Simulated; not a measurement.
Species: W III. Configuration: [Xe] 4f14 5d4.

Method: scalar-relativistic Kohn-Sham, SCAN, spin-unpolarised, spherical densities, finite nucleus; meta-GGA in the generalised Kohn-Sham scheme; Fermi nuclear charge, rms radius 5.3658 fm; computed with a radial shooting solver on a logarithmic mesh with Libxc functionals.

Energy parts (eV):
part                       energy
total                  -439232.38
kinetic                 483831.33
electron-nucleus      -1084721.84
Hartree                 170463.29
exchange-correlation     -8805.16

Orbitals (lengths in bohr, moments of r in powers of bohr; <r^-3> diverges for s and p1/2):
orbital  occ.  eigenvalue (eV)  <r^-3>      <r^2>      <r>   <1/r>
1s          2        -69576.59       -  0.0004631  0.01835   87.05
2s          2        -12048.55       -   0.007115  0.07753   20.38
2p          6        -10536.11   19760   0.005891  0.06943   18.45
3s          2        -2798.946       -    0.04612   0.2008   7.552
3p          6        -2348.202    4412    0.04694   0.2012   6.966
3d         10        -1828.849   565.1    0.03903   0.1825   6.573
4s          2        -595.7520       -     0.2278   0.4494   3.200
4p          6        -447.2168    1021     0.2594   0.4776   2.911
4d         10        -258.2842   112.4     0.3029   0.5113   2.589
4f         14         -49.8442   19.07     0.4633   0.6073   2.084
5s          2         -96.4630       -      1.280    1.067   1.251
5p          6         -60.0590   146.1      1.765    1.248   1.051
5d          4         -19.8221   7.685      4.096    1.868  0.6922

The highest occupied level is 5d at -19.822 eV. The electron density at the nucleus is 1.515e+06 e/bohr^3 (large components only). The density falls to 0.001 e/bohr^3 at r = 3.73 bohr. Summed over all electrons, <r^2> = 41.87 bohr^2, which gives a Langevin (diamagnetic) susceptibility term of -33.2 x 10^-6 cm^3/mol. For comparison, the ionisation energy in NIST's Atomic Spectra Database is 26.0 eV (semi-empirical). In exact Kohn-Sham theory the highest level is minus the ionisation energy, but local and semilocal functionals leave it too shallow, through self-interaction and a potential that decays too fast; potentials with the right tail come closer.

Run on one thread of a shared host, so times are rough (Arm Neoverse N1): 0.18 s of CPU time, 0.18 s wall, 12 iterations on 2299 mesh points.

Beside tabulated values, note that spin-unpolarised runs miss the spin-polarisation part of the exchange energy of open shells.

Empty levels of this run are not shown, since the potential may be unsettled where no density lies.
